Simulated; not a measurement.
Values are calculated unless marked as measured or tabulated.
Ionisation ladder of lawrencium, from Lr66+ to Lr87+. Each ion is in the ground configuration listed by NIST, and IE = E(next ion) - E(this ion). Code: a radial shooting solver on a logarithmic mesh with Libxc functionals. Model: non-relativistic Kohn-Sham, PBE, spin-polarised, spherical densities, point nucleus; open shells are filled with parallel spins first (spin-orbit coupling, left out, can overturn this in heavy ions); relativity is left out, which matters for an element this heavy.

| species | configuration | E (hartree) | IE, Delta-SCF (eV) | -e(HOMO) (eV) | HOMO | <r> HOMO (bohr) | IE, NIST (eV) | kind | error (eV) |
|---|---|---|---|---|---|---|---|---|---|
| Lr66+ | [Kr] 4d1 | -29812.8634 | 4528.0 | 4485.2 | 4d up | 0.264 | 4630 | theory | -102.0 |
| Lr67+ | [Kr] | -29646.4638 | 4857.0 | 4816.7 | 4p | 0.277 | 4990 | theory | -133.0 |
| Lr68+ | [Ar] 3d10 4s2 4p5 | -29467.9741 | 4937.0 | 4897.1 | 4p down | 0.276 | 5070 | theory | -133.0 |
| Lr69+ | [Ar] 3d10 4s2 4p4 | -29286.5409 | 5016.1 | 4976.8 | 4p down | 0.275 | 5160 | theory | -143.9 |
| Lr70+ | [Ar] 3d10 4s2 4p3 | -29102.2010 | 5118.5 | 5077.5 | 4p up | 0.274 | 5250 | theory | -131.5 |
| Lr71+ | [Ar] 3d10 4s2 4p2 | -28914.1012 | 5199.8 | 5159.3 | 4p up | 0.273 | 5920 | theory | -720.2 |
| Lr72+ | [Ar] 3d10 4s2 4p1 | -28723.0124 | 5280.1 | 5240.1 | 4p up | 0.272 | 6030 | theory | -749.9 |
| Lr73+ | [Ar] 3d10 4s2 | -28528.9737 | 5493.0 | 5454.2 | 4s | 0.277 | 6290 | theory | -797.0 |
| Lr74+ | [Ar] 3d10 4s1 | -28327.1092 | 5580.2 | 5541.2 | 4s up | 0.276 | 6390 | theory | -809.8 |
| Lr75+ | [Ar] 3d10 | -28122.0410 | 9948.2 | 9853.3 | 3d | 0.119 | 9920 | theory | +28.2 |
| Lr76+ | [Ar] 3d9 | -27756.4507 | 10138.6 | 10043.3 | 3d down | 0.119 | 10110 | theory | +28.6 |
| Lr77+ | [Ar] 3d8 | -27383.8650 | 10329.6 | 10234.0 | 3d down | 0.118 | 10310 | theory | +19.6 |
| Lr78+ | [Ar] 3d7 | -27004.2609 | 10521.0 | 10425.2 | 3d down | 0.117 | 10520 | theory | +1.0 |
| Lr79+ | [Ar] 3d6 | -26617.6230 | 10712.4 | 10616.7 | 3d down | 0.117 | 10720 | theory | -7.6 |
| Lr80+ | [Ar] 3d5 | -26223.9484 | 10960.1 | 10861.4 | 3d up | 0.116 | 10920 | theory | +40.1 |
| Lr81+ | [Ar] 3d4 | -25821.1729 | 11158.0 | 11058.9 | 3d up | 0.116 | 11470 | theory | -312.0 |
| Lr82+ | [Ar] 3d3 | -25411.1241 | 11356.5 | 11257.2 | 3d up | 0.115 | 11680 | theory | -323.5 |
| Lr83+ | [Ar] 3d2 | -24993.7804 | 11555.4 | 11455.9 | 3d up | 0.115 | 11910 | theory | -354.6 |
| Lr84+ | [Ar] 3d1 | -24569.1286 | 11754.2 | 11654.8 | 3d up | 0.114 | 12120 | theory | -365.8 |
| Lr85+ | [Ar] | -24137.1682 | 12293.5 | 12209.3 | 3p | 0.133 | 12710 | theory | -416.5 |
| Lr86+ | [Ne] 3s2 3p5 | -23685.3907 | 12460.7 | 12377.4 | 3p down | 0.133 | 12890 | theory | -429.3 |
| Lr87+ | [Ne] 3s2 3p4 | -23227.4690 | 12624.9 | 12543.5 | 3p down | 0.132 | 13090 | theory | -465.1 |

Reference values: NIST Atomic Spectra Database (exp. = measured, semi-emp. = semi-empirical, theory = theoretical value adopted there). The ionisation energy per charge of the ion left behind rises most, in proportion, at Lr75+ ([Ar] 3d10), from 74.403 to 130.90 eV. Relativity is left out here, which matters for elements this heavy. Open shells are spherical and high-spin; term and fine-structure splittings are not resolved.

Timing: 23 timed runs behind this needed 0.07 to 0.15 s of wall time each (median 0.09 s), on one thread (processor not recorded).
